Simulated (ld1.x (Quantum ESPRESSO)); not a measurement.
Ti (Z = 22): PAW pseudisation with LDA (PZ), scalar-relativistic reference atom.

- Element: titanium (Ti)
- Generator: ld1.x (Quantum ESPRESSO) 7.5
- Type: PAW
- Functional: LDA (PZ)
- Relativity: scalar-relativistic
- Frozen core: [Ar]
- Valence charge: 4
- Reference configuration: 3d2 4s1 4p0 (charge +1)
- Partial waves: 4s (bound): rcut 2.50, rcutus 2.95 bohr; 4s channel at -0.45 Ry: rcut 2.50, rcutus 2.95 bohr; 4p (bound, empty): rcut 3.80, rcutus 4.00 bohr; 4p channel at 4.5 Ry: rcut 3.80, rcutus 4.00 bohr; 3d (bound): rcut 1.05, rcutus 1.20 bohr; 3d channel at -0.5 Ry: rcut 1.05, rcutus 1.20 bohr
- Local potential: all-electron potential smoothed inside 1.85 bohr (lloc = -2)
- Core correction: Bessel-smoothed model core inside 0.75 bohr
- Augmentation charge: BESSEL, radius 0.80 bohr

Calculated quality:

| Quantity | Value |
| --- | --- |
| Cutoffs needed | 70 Ry and 100 Ry (the cutoffs (Ry, on a coarse ladder) from which the occupation-weighted sum of valence levels, in a spherical-Bessel basis at the reference potential, stays within 10 and 1 mRy of its value at 400 Ry) |
| Ghost test | no extra level below or beside the all-electron valence levels (s, p, d, f tested) (spherical-Bessel basis up to 400 Ry, 20 bohr box) |
| Configuration tests | test run stopped at test 1 of 9 (negative rho) |
| Lowest eigenvalue of the overlap operator | 0.31 (p channel) |

Generation and tests took about 1.3 s on one core of a shared server CPU.
